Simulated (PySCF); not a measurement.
# Computed properties of C4F8O, SMILES FC1(F)OC(F)(F)C(F)(F)C1(F)F

perfluoro-THF (C4F8O), SMILES FC1(F)OC(F)(F)C(F)(F)C1(F)F. Geometry optimised at ωB97X-D3(BJ)/def2-SVP. One conformer was computed; it need not be the lowest. All values are computed for the isolated molecule unless a solvent is named; none is compared with measurement here.

**Structure.** All 33 harmonic modes at ωB97X-D3(BJ)/def2-SVP (PySCF) are real, so it is a minimum. With heavy atoms numbered as in [F:1][C:2]1([F:3])[O:4][C:5]([F:6])([F:7])[C:8]([F:9])([F:10])[C:11]1([F:12])[F:13], the shortest bond between them is C5–F6 at 1.327 Å and the longest C2–C11 at 1.552 Å.

**Vibrations.** The strongest infrared lines (harmonic, unscaled, degenerate partners summed) lie at 1334 cm⁻¹ (574 km/mol, C 75 %, F 25 %), 1162 cm⁻¹ (526 km/mol, C 50 %, O 41 %, F 9 %), 1260 cm⁻¹ (450 km/mol, C 74 %, F 23 %). The softest mode is at 49 cm⁻¹ and the zero-point energy is 34.4 kcal/mol.

**Electronic structure.** M06-2X/def2-SVP (PySCF) places the frontier levels at -11.86 and 1.47 eV, a gap of 13.33 eV, and gives a dipole moment of 0.43 D and a mean polarisability of 40.9 bohr³.

**Excitations.** TDA-PBE0/def2-SVP (PySCF) has S1 at 8.76 eV (142 nm, f = 0.006, weak); the most intense of the 10 singlets computed lies at 11.08 eV (f = 0.04). T1 (TDA) is at 8.24 eV, 0.52 eV under S1. No vertical singlet excitation falls in the visible range (under 3.1 eV).

**NMR.** GIAO shifts at HF/pcSseg-1 (PySCF) (non-relativistic, atoms alike by connectivity averaged): ¹³C from 101.2 to 108.6 ppm against TMS; ¹⁹F from -123.6 to -72.6 ppm against CFCl3.
